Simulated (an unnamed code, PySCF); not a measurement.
Isomers of CH5InO: 1 is [CH3][InH][OH], 2 is C[O][InH2]; one conformer of each (the lowest of an xTB search), B3LYP-D3(BJ)/def2-TZVP minima.
Isomer 1 (charge 0, multiplicity 1):
```xyz
8

C     -1.398    -0.116     0.241
In     0.587     0.533    -0.284
O      1.895    -0.954     0.093
H     -1.822     0.541     1.000
H     -1.336    -1.131     0.629
H     -2.045    -0.097    -0.635
H      1.311     1.960    -0.926
H      2.808    -0.736    -0.118
```
Isomer 2 (charge 0, multiplicity 1):
```xyz
8

C     -1.2756    -0.2393     0.1008
O     -0.0223    -0.7792    -0.2472
In     1.7055     0.2280    -0.1643
H     -1.7245    -0.8211     0.9144
H     -1.2260     0.8082     0.4304
H     -1.9572    -0.2843    -0.7567
H      3.0108    -0.7542    -0.6614
H      1.4892     1.8420     0.3841
```

No zero-point or thermal terms.

Cores are frozen in the correlated methods. Filled d and f shells under p-block atoms count as core. CBS(a, b) extrapolates the correlation energy as X⁻³ and adds the Hartree–Fock energy of set b. Rows in LANL2DZ carry no dispersion term and start afresh at each structure. LANL2DZ brings its own core potentials from Na on.

Programs: unnamed code (Gaussian basis) for Hartree–Fock, density functionals and correlated methods; PySCF for LANL2DZ rows. Each number belongs to the level named beside it. In def2 rows elements past Kr take small-core potentials, without spin–orbit coupling.

### Question
What is the computed electronic energy of isomer 2 less that of isomer 1 (BLYP/def2-TZVPP)?

### Answer
81 kJ/mol

### Question
What is the computed electronic energy of isomer 2 less that of isomer 1 (B3LYP/LANL2DZ)?

### Answer
90 kJ/mol

### Question
Predict the electronic energy of isomer 2 less that of isomer 1 from MP2/CBS(def2-TZVPP, def2-QZVPP).

### Answer
100 kJ/mol

The unnamed code is a quantum-chemistry and plane-wave program.
